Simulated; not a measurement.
Relaxation of CH₈AlBFNSn (14 atoms, charge 0, multiplicity 1), to a largest force component of 0.015 eV/Å in at most 40 steps.

Level of theory: RKS BLYP-D4/def2-SVP.

```xyz
14
Properties=species:S:1:pos:R:3
B -0.270 -2.238 -0.668
N 0.289 -0.826 -0.379
Al 1.047 -0.995 1.365
C -0.667 0.236 -0.431
F -1.457 0.141 -1.630
Sn 0.156 2.203 -0.390
H -1.196 -2.605 -0.034
H 0.121 -2.808 -1.600
H 0.192 -1.605 2.588
H 2.103 0.133 1.886
H -1.464 0.136 0.445
H -1.063 3.402 -0.640
H 1.315 2.318 -1.668
H 0.882 2.478 1.184
```

**Question.** Where does it end, and by what steps?

**Answer.** The run ended unconverged. After 39 steps the energy has fallen by 2.303 eV; H8 moved furthest, 3.18 Å.

```csv
step,energy less start (eV),largest force component (eV/Å),accepted
0,0.0000,3.255,yes
2,-0.7587,0.814,yes
4,-1.1179,0.857,yes
6,-1.5311,0.517,yes
8,-1.8397,0.374,yes
10,-1.9966,0.227,yes
12,-2.0332,0.168,yes
14,-2.0398,0.026,yes
16,-2.0458,0.276,yes
18,-2.0641,0.459,yes
20,-2.0912,0.386,yes
22,-2.1478,0.512,yes
24,-2.1897,0.671,yes
26,-2.2401,0.492,yes
28,-2.2633,0.347,yes
30,-2.2792,0.252,yes
32,-2.2843,0.063,yes
34,-2.2869,0.068,yes
36,-2.2896,0.088,yes
38,-2.2948,0.246,yes
39,-2.3034,0.395,yes
```

```xyz
14
Properties=species:S:1:pos:R:3
B -1.254 -1.606 0.523
N -0.127 -0.898 0.054
Al 1.644 -1.316 0.508
C -0.131 0.137 -0.941
F 1.202 0.055 -1.549
Sn -0.348 2.226 -0.120
H -2.379 -1.318 0.145
H -1.069 -2.502 1.330
H 2.072 -2.869 0.429
H 2.556 -0.138 1.140
H -0.880 -0.050 -1.762
H -1.968 2.783 -0.471
H 0.791 3.327 -0.861
H -0.120 2.138 1.604
```

The run took 3.2 min on 2 threads of Arm Neoverse V1 (shared host), peak memory 0.23 GiB.
